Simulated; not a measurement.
```yaml
crystal:
  periodic: [false, false, false]
  atoms:
    - {symbol: Sb, position_ang: [0.259148, -0.465586, 0.689377]}
    - {symbol: Sb, position_ang: [-0.252031, 0.468348, -0.804343]}
    - {symbol: H, position_ang: [1.124380, -0.821583, 0.295638]}
    - {symbol: H, position_ang: [-0.249010, -1.517479, 0.317705]}
    - {symbol: H, position_ang: [0.241098, 1.307676, -0.312178]}
    - {symbol: H, position_ang: [-1.123699, 0.694478, -0.258088]}
basis:
  gaussian: {orbitals: def2-SVPD, fitting: {mean_field: def2-universal-jkfit}, final_grid: {core_spheres: 5, valence_spheres: 4, degree: 11}}
hamiltonian: {xc: {name: PBEsol}, dispersion: d3bj}
scf: {lower_state_search: off}
```

```sh
$ dft run in.yaml --threads 4 --pin off --events-out ev --progress --plain --max-ram 3916MiB
```

Output, abridged:

```
Functional definition: PBEsol
508 factors; integrals over basis functions are off by at most 1.2e-1 eV
mean field evaluation 1: about -13075.6515 eV, gradient 2.6e1 eV
mean field evaluation 2: about -13076.3832 eV, gradient 2.2e1 eV
mean field evaluation 4: about -13077.7862 eV, gradient 7.1e-1 eV
mean field evaluation 8: about -13077.7757 eV, gradient 4.0e-2 eV
mean field evaluation 16: about -13077.7757 eV, gradient 6.9e-5 eV
mean field -13077.77573751 eV, -480.5993939189 hartree, gradient 2.2e-6 eV, S^2 0.000000; 0 other end points of the search recorded, 0 dependent functions left out
reference -13077.77578614 eV, -480.5993957058 hartree; 25, 25 occupied and 71, 71 virtual orbitals, 508 factors
Total energy: -13077.84317274 eV, -480.6018721177 hartree
Checks for a lower state left out: stability, starts, cluster_reference, orbital_swaps, neighbouring_geometries, increment
```

Something in this input is off. What?

The geometry is squeezed to about two thirds of its size. The run converged. The result belongs to that input, not to the species as meant.

Timing: the calculation behind this (6 atoms in its input) took 0.3 s (wall time) on 4 threads of Arm Neoverse V2. The host was shared, and the program was a development build.
